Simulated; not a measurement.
## Molecular dynamics of CH2F2Mg

Input file:

```yaml
crystal:
  periodic: [false, false, false]
  atoms:
    - { symbol: F, position_ang: [-1.363381, 0.869349, 0.065035] }
    - { symbol: C, position_ang: [0.047133, 0.788217, 0.11919] }
    - { symbol: Mg, position_ang: [0.22727, -1.284355, -0.180168] }
    - { symbol: F, position_ang: [0.259558, -3.027675, -0.437144] }
    - { symbol: H, position_ang: [0.455831, 1.457305, -0.658736] }
    - { symbol: H, position_ang: [0.373588, 1.197159, 1.091833] }
basis:
  gaussian: { orbitals: def2-SVP }
hamiltonian:
  xc: pbe0
md:
  timestep: 0.5
  n_steps: 100
  ensemble: nve
  temperature: 500.0
  initial_velocities: maxwell_boltzmann
  seed: 239274
scf:
  lower_state_search: "off"
```

Run as:

```bash
$ dft run input.yaml --threads 1 --pin off --max-ram 2048MiB --backend cpu --events-out ev --progress --plain --runs-dir out
```

It starts from a relaxed structure.

Output, in part (one step line in 4, the closing report, with atoms numbered from 0):

```
md step     0: t =     0.00 fs  T =   500.0 K  F+E_penalty+E_count = -11932.41777458 eV  E_kin = 0.258520 eV  conserved = -11932.15925458 eV  (14 SCF iters)
md step     4: t =     2.00 fs  T =   374.8 K  F+E_penalty+E_count = -11932.35176914 eV  E_kin = 0.193794 eV  conserved = -11932.15797558 eV  (21 SCF iters)
md step     8: t =     4.00 fs  T =   394.8 K  F+E_penalty+E_count = -11932.36297504 eV  E_kin = 0.204119 eV  conserved = -11932.15885646 eV  (21 SCF iters)
md step    12: t =     6.00 fs  T =   347.6 K  F+E_penalty+E_count = -11932.33839886 eV  E_kin = 0.179741 eV  conserved = -11932.15865784 eV  (22 SCF iters)
md step    16: t =     8.00 fs  T =   226.0 K  F+E_penalty+E_count = -11932.27472694 eV  E_kin = 0.116828 eV  conserved = -11932.15789913 eV  (15 SCF iters)
md step    20: t =    10.00 fs  T =   307.1 K  F+E_penalty+E_count = -11932.31749648 eV  E_kin = 0.158762 eV  conserved = -11932.15873470 eV  (22 SCF iters)
md step    24: t =    12.00 fs  T =   292.1 K  F+E_penalty+E_count = -11932.30973235 eV  E_kin = 0.151010 eV  conserved = -11932.15872215 eV  (22 SCF iters)
md step    28: t =    14.00 fs  T =   252.9 K  F+E_penalty+E_count = -11932.28876984 eV  E_kin = 0.130741 eV  conserved = -11932.15802925 eV  (15 SCF iters)
md step    32: t =    16.00 fs  T =   360.4 K  F+E_penalty+E_count = -11932.34545484 eV  E_kin = 0.186328 eV  conserved = -11932.15912667 eV  (21 SCF iters)
md step    36: t =    18.00 fs  T =   270.4 K  F+E_penalty+E_count = -11932.29789523 eV  E_kin = 0.139795 eV  conserved = -11932.15810013 eV  (14 SCF iters)
md step    40: t =    20.00 fs  T =   297.5 K  F+E_penalty+E_count = -11932.31210977 eV  E_kin = 0.153837 eV  conserved = -11932.15827274 eV  (14 SCF iters)
md step    44: t =    22.00 fs  T =   376.6 K  F+E_penalty+E_count = -11932.35388643 eV  E_kin = 0.194729 eV  conserved = -11932.15915741 eV  (22 SCF iters)
md step    48: t =    24.00 fs  T =   272.9 K  F+E_penalty+E_count = -11932.29890579 eV  E_kin = 0.141112 eV  conserved = -11932.15779427 eV  (14 SCF iters)
md step    52: t =    26.00 fs  T =   364.3 K  F+E_penalty+E_count = -11932.34738484 eV  E_kin = 0.188369 eV  conserved = -11932.15901539 eV  (22 SCF iters)
md step    56: t =    28.00 fs  T =   336.3 K  F+E_penalty+E_count = -11932.33236818 eV  E_kin = 0.173856 eV  conserved = -11932.15851236 eV  (21 SCF iters)
md step    60: t =    30.00 fs  T =   281.6 K  F+E_penalty+E_count = -11932.30355508 eV  E_kin = 0.145582 eV  conserved = -11932.15797332 eV  (14 SCF iters)
md step    64: t =    32.00 fs  T =   401.1 K  F+E_penalty+E_count = -11932.36630679 eV  E_kin = 0.207370 eV  conserved = -11932.15893669 eV  (21 SCF iters)
md step    68: t =    34.00 fs  T =   363.8 K  F+E_penalty+E_count = -11932.34657286 eV  E_kin = 0.188089 eV  conserved = -11932.15848369 eV  (22 SCF iters)
md step    72: t =    36.00 fs  T =   354.1 K  F+E_penalty+E_count = -11932.34144235 eV  E_kin = 0.183091 eV  conserved = -11932.15835114 eV  (21 SCF iters)
md step    76: t =    38.00 fs  T =   405.7 K  F+E_penalty+E_count = -11932.36874574 eV  E_kin = 0.209762 eV  conserved = -11932.15898385 eV  (22 SCF iters)
md step    80: t =    40.00 fs  T =   289.9 K  F+E_penalty+E_count = -11932.30787687 eV  E_kin = 0.149874 eV  conserved = -11932.15800289 eV  (14 SCF iters)
md step    84: t =    42.00 fs  T =   331.3 K  F+E_penalty+E_count = -11932.32984252 eV  E_kin = 0.171318 eV  conserved = -11932.15852481 eV  (14 SCF iters)
md step    88: t =    44.00 fs  T =   340.9 K  F+E_penalty+E_count = -11932.33523542 eV  E_kin = 0.176264 eV  conserved = -11932.15897136 eV  (22 SCF iters)
md step    92: t =    46.00 fs  T =   250.6 K  F+E_penalty+E_count = -11932.28743813 eV  E_kin = 0.129564 eV  conserved = -11932.15787382 eV  (15 SCF iters)
md step    96: t =    48.00 fs  T =   340.6 K  F+E_penalty+E_count = -11932.33520038 eV  E_kin = 0.176113 eV  conserved = -11932.15908747 eV  (22 SCF iters)
md step   100: t =    50.00 fs  T =   270.4 K  F+E_penalty+E_count = -11932.29802107 eV  E_kin = 0.139826 eV  conserved = -11932.15819523 eV  (14 SCF iters)
Total energy: -11932.29806353 eV, -438.5038658324 hartree
Atom 0 at    -1.247544     0.542781     0.021442 Å, force     0.623459    -0.005041    -0.110964 eV/Å
Atom 1 at     0.243507     0.903124     0.119161 Å, force    -0.120686     0.730168    -0.778277 eV/Å
Atom 2 at     0.045823    -1.160489    -0.147976 Å, force     0.246965    -0.673945    -0.316365 eV/Å
Atom 3 at     0.253943    -2.955569    -0.440045 Å, force    -0.270695     1.227198     0.234673 eV/Å
Atom 4 at     0.452214     1.782826    -0.598601 Å, force    -0.503548    -1.359167     0.780336 eV/Å
Atom 5 at     0.334931     1.311800     1.132118 Å, force     0.024506     0.080786     0.190597 eV/Å
Dipole moment:     0.003315     0.517260     0.151365 e Å
```

The run went to its last step. The conserved energy stayed within 0.25 meV per atom of its start (net change 0.18 meV per atom), so the integration is sound. A run of 0.05 ps of so small a system gives no equilibrium averages.

Joined: F1–Mg3 2.69 → 2.15 Å. Pairs count as bonded within 1.25 times the sum of covalent radii (0.12 Å more for H–H).

Last frame:

```xyz
6
Properties=species:S:1:pos:R:3
F -1.248 0.543 0.021
C 0.243 0.903 0.119
Mg 0.046 -1.161 -0.148
F 0.254 -2.956 -0.440
H 0.452 1.783 -0.599
H 0.335 1.312 1.132
```

Run time: 3.9 min on 1 thread of Arm Neoverse N1 (shared host), peak memory 0.24 GiB.
